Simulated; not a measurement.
The numbers below are computed, except where a source is named.
Numerical settings for neutral astatine, [Hg] 6p5. Code: a radial shooting solver on a logarithmic mesh with Libxc functionals. Model: Dirac Kohn-Sham, LDA (Slater exchange, Perdew-Wang correlation), spin-unpolarised, spherical densities, finite nucleus; open shells are shared between the two j in proportion to 2j + 1; Fermi nuclear charge, rms radius 5.5391 fm. The defaults (mesh step 0.008 in ln r, mesh end at 40 bohr or more with all orbitals vanishing there, Anderson mixing 0.5 over 9 steps, residual threshold near 1e-9 with the energy settled to 1e-9 hartree or 1e-11 of itself, here a cap of 81 iterations) give E = -22907.510 hartree and 6p3/2 at -6.064 eV in 14 iterations. Run on one thread of a shared host, so times are rough (Arm Neoverse V1): 0.18 s of CPU time, 0.18 s wall, 14 iterations on 2440 mesh points. Changes against that run (0 stands for a change within the tolerance of the run):

setting                     iterations         converged  E (mhartree)  e(6p3/2) (meV)  CPU (s)
mesh step in ln r 0.05              14               yes        +0.372        -0.00652     0.04
mesh step in ln r 0.012             14               yes             0               0     0.13
mesh step in ln r 0.005             14               yes             0               0     0.28
mesh end (bohr) 2                   13  level above zero     +2.36e+04       +1.27e+05     0.13
mesh end (bohr) 8                   14               yes         +2.34            +111     0.17
residual threshold 0.1               9               yes             0           +1.45     0.14
residual threshold 1e-13            24               yes             0               0     0.25
mixing 1                            12               yes             0               0     0.16
linear mixing, mixing 0.8           81                no             0               0     0.81
linear mixing, mixing 0.05          81                no       +0.0713           -51.4     0.84
mixing history 2                    18               yes             0               0      0.2
iteration cap 5                      5                no        +0.185           +50.5     0.08

Settled on a wrong energy, with an occupied level pushed above zero by the early mesh end: mesh end (bohr) 2 (+23.6 hartree). Apart from these: settings that end as converged yet miss the energy by more than 1 mhartree: mesh end (bohr) 8 (+0.00234 hartree). A mesh that ends early acts as a hard wall.
